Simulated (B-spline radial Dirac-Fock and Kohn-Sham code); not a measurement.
# 5d5/2 photoionisation of Sg⁴⁺ near threshold

System: the Sg⁴⁺ ion in the configuration 1s2 2s2 2p6 3s2 3p6 3d10 4s2 4p6 4d10 4f14 5s2 5p6 5d10 5f14 6s2 6p6 6d2 (predicted ground configuration). The computed 5d5/2 threshold is 246.4 eV; without correlation, outer thresholds are uncertain by 1 to 2 eV. With an open shell the threshold is an average over the terms of the final ion.

Input of the calculation (task.json; shells as n, l, electrons):

```json
{"items": [{
  "Z": 106,
  "q": 4,
  "cfg": [[1, 0, 2], [2, 0, 2], [2, 1, 6], [3, 0, 2], [3, 1, 6], [3, 2, 10], [4, 0, 2], [4, 1, 6], [4, 2, 10], [4, 3, 14], [5, 0, 2], [5, 1, 6], [5, 2, 10], [5, 3, 14], [6, 0, 2], [6, 1, 6], [6, 2, 2]],
  "A": 269,
  "rrms": 5.9666,
  "do": ["binding", "quiet", "photo", "scan"],
  "hv": [60, 107.0, 206.0, 303.0, 400, 1000, 1330.0, 2380.0, 5414.7, 17479.3, 18200.0, 30000, 40000, 45700.0, 61100.0, 150000]
}]}
```

Command: `python xray_run.py task.json out`

Level of theory: independent-particle photoionisation in a Dirac-Hartree-Slater potential with a Latter tail, all multipoles, thresholds from Dirac-Fock ΔSCF; a radial finite-basis atomic code. Interchannel coupling and autoionising resonances are not included, so magnitudes near threshold are approximate.

**Question.** How do σ and β run from threshold to 400 eV kinetic energy?

**Answer.** The cross section has a minimum of 0.17 Mb near 164 eV kinetic energy, a Cooper minimum, where a dipole matrix element changes sign; it needs a radial node in the bound orbital. It is largest at the lowest energy, 0.533 Mb. β ranges from -0.77 (at 163.6 eV) to 1.20.

| kinetic energy (eV) | σ (Mb) | β |
| --- | --- | --- |
| 1.5 | 0.533 | 0.31 |
| 2.3 | 0.525 | 0.42 |
| 3.7 | 0.513 | 0.57 |
| 5.7 | 0.495 | 0.73 |
| 9.0 | 0.469 | 0.91 |
| 14.0 | 0.430 | 1.09 |
| 21.9 | 0.377 | 1.20 |
| 34.2 | 0.314 | 1.15 |
| 53.5 | 0.248 | 0.79 |
| 83.7 | 0.194 | 0.06 |
| 130.9 | 0.169 | -0.66 |
| 204.6 | 0.169 | -0.69 |
| 319.9 | 0.173 | -0.20 |
